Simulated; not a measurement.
```yaml
crystal:
  periodic: [false, false, false]
  atoms:
    - {symbol: Cu, position_ang: [0.759788, -0.054548, -1.470529]}
    - {symbol: Cu, position_ang: [-1.032442, -0.793319, 0.095203]}
    - {symbol: Cu, position_ang: [0.843731, 0.492424, 1.083640]}
    - {symbol: Cu, position_ang: [-1.108350, 1.653312, -0.420581]}
    - {symbol: S, position_ang: [2.279491, -0.858291, -0.033071]}
    - {symbol: S, position_ang: [-1.367345, 0.154984, -2.014308]}
    - {symbol: S, position_ang: [0.680840, -1.926555, 1.037157]}
    - {symbol: S, position_ang: [-1.055724, 1.332003, 1.722479]}
basis:
  gaussian: {orbitals: def2-TZVPD}
total_charge: -1
magnetization: {spin_polarized: true, initial_magnetization: 1}
hamiltonian: {xc: pbe0, dispersion: d4}
scf: {omitted_lower_state_checks: [starts]}
output: {orbitals: {seedname: orbitals}}
```

```sh
$ dft run in.yaml --threads 4 --pin off --events-out ev --progress --plain --max-ram 4787MiB
```

(1) Does this run fit into the memory that it is given?

Answers

(1) No. It has 376 basis functions, and the program plans for 8 GiB where 5 GiB are given.

Time and hardware: the PBE0-D4/def2-TZVPD single point behind this (8 atoms in its input) lasted 7 s of wall time on 4 threads of Arm Neoverse V2. The host was shared, so the time is rough. The program was a development build.
